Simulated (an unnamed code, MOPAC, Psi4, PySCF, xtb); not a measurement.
Complex: H2O (SMILES O) (first 3 atoms) with CHF3 (SMILES FC(F)F); geometry from B3LYP-D3(BJ)/def2-TZVP, rigid monomers moved along the line of their centres of mass till O1···H8 is 2.51 Å.
(charge 0, multiplicity 1):
```xyz
8

O      0.20833    -0.05705     0.03326
H      0.33080     0.77345    -0.43858
H      0.69397    -0.71782    -0.47160
F      0.61971     1.13879     3.99519
C      0.22821    -0.09155     3.61765
F     -0.89503    -0.39519     4.28958
F      1.18352    -0.96308     3.98795
H      0.06799    -0.13045     2.54113
```

```
level                                                     interaction energy (meV)  minus MP2/CBS(aug-cc-pVDZ, aug-cc-pVTZ) + ΔCCSD(T)/aug-cc-pVDZ  cost
--------------------------------------------------------  ------------------------  --------------------------------------------------------------  ----
PM7                                                                         -132.7                                                             6.4     -
GFN2-xTB                                                                    -166.1                                                           -26.9     -
HF/aug-cc-pVTZ                                                              -126.5                                                            12.6     -
BP86/6-31G* (no counterpoise)                                               -144.1                                                            -5.0     -
B3LYP/def2-TZVPPD                                                           -117.1                                                            22.0    ×1
B3LYP-D4/def2-TZVPPD                                                        -138.9                                                             0.2    ×1
PBE0-D3(BJ)/def2-TZVPPD                                                     -142.0                                                            -2.9    ×1
M06-2X/6-31G* (no counterpoise)                                             -178.8                                                           -39.6     -
MP2/6-31G* (no counterpoise)                                                -182.6                                                           -43.4     -
MP2/aug-cc-pVTZ                                                             -134.6                                                             4.6    ×1
SCS-MP2/aug-cc-pVDZ                                                         -123.6                                                            15.5     -
SCS-MP2/aug-cc-pVTZ                                                         -127.6                                                            11.6     -
MP2/CBS(aug-cc-pVDZ, aug-cc-pVTZ) + ΔCCSD(T)/aug-cc-pVDZ                    -139.1                                                             0.0   ×10
SAPT0/jun-cc-pV(D+d)Z                                                       -165.4                                                           -26.2     -
```

 The comparison column counts from a level with limits of its own.

The rows run from -182.6 (MP2/6-31G* (no counterpoise)) to -117.1 meV (B3LYP/def2-TZVPPD). The dispersion term adds -21.8 in B3LYP-D4.

Interaction energies are E(AB) − E(A) − E(B) at the monomers' geometry in the complex; basis-set methods are counterpoise corrected. Rows marked so take none.

Frozen-core correlation. CBS: X⁻³ extrapolation of the correlation energy, Hartree–Fock from the larger set. Rows in 6-31G* carry no dispersion term and start afresh at each structure (6-31G* with six Cartesian d functions). MP2/6-31G* freezes PySCF's default core. The state that PM7 reach isn't checked; PM7 holds dispersion and hydrogen-bond terms.

Run with the unnamed code (Gaussian basis) for Hartree–Fock, density functionals and correlated methods; MOPAC for PM7 (differences of heats of formation); Psi4 for SAPT; PySCF for 6-31G* rows, the dispersion terms; xtb for the GFN methods. Each number belongs to the level named beside it.

Costs are rough ratios of core time to PBE/def2-TZVPPD (about 8 s over the structures, on one shared machine); a dash marks a level with no comparable run of its own.

The unnamed code is an electronic-structure program.
